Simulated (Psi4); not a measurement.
HF2OS (SMILES [OH+]=S(F)F), charge +1, singlet, geometry from GFN2-xTB. Base run: PBE0/6-311++G** (Psi4).

Psi4 was given this input:
```
memory 2 GB

molecule mol {
1 1
  O     1.292238   -0.536346    0.124384
  S    -0.122331   -0.085726    0.462428
  F    -0.980179   -0.706323   -0.735271
  F    -0.164806    1.398706   -0.129337
  H     1.924263   -0.569057   -0.612460
}

set basis 6-311++g**
set reference rks

energy('pbe0')
print_variables()
```

Variants of this job, named by their change:

```
change                                                   ΔE vs base (mEh)  basis functions  orbitals kept  SCF cycles
-------------------------------------------------------  ----------------  ---------------  -------------  ----------
base                                                                0.000              103            103           8
s_tolerance = 1e-2 (with s_orthogonalization canonical)             3.636              103             99           8
s_tolerance = 1e-6 (with s_orthogonalization canonical)             0.000              103            103           8
puream = off                                                       -2.428              107            107           8
s_tolerance = 1e-5 (with s_orthogonalization canonical)             0.000              103            103           8
s_orthogonalization = symmetric                                     0.000              103            103           8
s_tolerance = 1e-4 (with s_orthogonalization canonical)             0.000              103            103           8
s_tolerance = 1e-3 (with s_orthogonalization canonical)             0.000              103            103           8
s_orthogonalization = partialcholesky                               0.000              103            103           8
```
